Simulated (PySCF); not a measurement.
**Working out the ionisation energy of Rh**

Rh [Kr] 4d8 5s1 (4F) → Rh⁺ [Kr] 4d8 (3F). All numbers are calculated (PySCF 2.14, the spin-free X2C one-electron Hamiltonian (Gaussian nucleus), in ANO-RCC-VDZP (6s5p3d1f, 43 functions)). Frozen: [Kr]. Energies in hartree (1 hartree = 27.21139 eV):

```csv
part,Rh (lower),Rh⁺ (upper)
UHF,-4781.041553,-4780.803838
CCSD correlation,-0.205958,-0.181649
(T),-0.003097,-0.002014
```

Q: What does Hartree-Fock give?

A: (-4780.803838) − (-4781.041553) = 0.237715 hartree = 6.469 eV.

Q: What do CCSD and CCSD(T) give?

A: The CCSD correlation energies differ by 0.024309 hartree = 0.661 eV and the triples by 0.001083 hartree = 0.029 eV, so CCSD gives 7.130 eV and CCSD(T) 7.159 eV.

Measured between the centres of the two terms (NIST): 7.479 eV, so CCSD(T) (valence) is off by -0.320 eV.

A double-zeta basis recovers only part of the correlation energy.

What remains against the reference includes basis incompleteness, the frozen core and higher excitations.
